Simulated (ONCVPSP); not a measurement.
**nickel: ONCV pseudisation with PW91, fully relativistic reference atom.**

Ni (Z = 28), optimised norm-conserving Vanderbilt (ONCV), made with ONCVPSP 4.0.1 (PW91, fully relativistic). Core [Ar], reference 3d9 4s1. Waves: 4s: rc 1.75 bohr, ncon 3, nbas 6, qcut 3.6 1/bohr, 2 projectors, debl 2.6 Ha; p scattering state at 0.21 Ha: rc 1.80 bohr, ncon 3, nbas 8, qcut 4.9 1/bohr, 2 projectors, debl 1.6 Ha; 3d: rc 1.10 bohr, ncon 4, nbas 8, qcut 12.9 1/bohr, 2 projectors, debl 3.1 Ha. Local part: polynomial inside 0.90 bohr (lpopt 5, dvloc0 0 Ha). Core correction: polynomial model core, fcfact 0.15.

Open shells are filled in proportion to 2j + 1.

All-electron outer shells of the reference configuration (PW91, scalar-relativistic, ld1.x):

```
shell  level (eV)  outermost node (bohr)  outermost maximum (bohr)
   3p      -66.51                   0.27                      0.65
   3d       -4.72                      –                      0.63
   4s       -4.54                   0.93                      2.35
```

**Question.** Does the generator finish with these settings?

**Answer.** Yes, a potential is produced and its reference levels are reproduced.

**Question.** Estimate the cutoffs (Ha) at which the residual kinetic energy of the hardest occupied pseudo-wave falls to 1 and 0.1 mHa per electron.

**Answer.** 71 Ha and 81 Ha.

**Question.** Does the potential have ghost states?

**Answer.** Ghosts flagged at negative energy: s at -80.6 eV, p3/2 at -29.1 eV; GHOST(+) flagged for p1/2 at 55.1 eV, p3/2 at 80.9 eV. A true bound ghost makes a file unfit for plane-wave use.

**Question.** Which valence shell sets the plane-wave cutoff?

**Answer.** 3d: 71 Ha for 1 mHa per electron, against 5 Ha for 4s.

**Question.** Tests: 3d8 4s2; 3d8 4s1; 3d8 4s0; 3d7 4s2 4p1. Which has the largest error in its energy relative to the reference configuration, and how large is it?

**Answer.** 3d7 4s2 4p1, with -593 meV (all-electron minus pseudo) on +12.20 eV.

Cost: the ONCVPSP run behind this needed 5.3 s of wall time on one thread (processor not recorded).
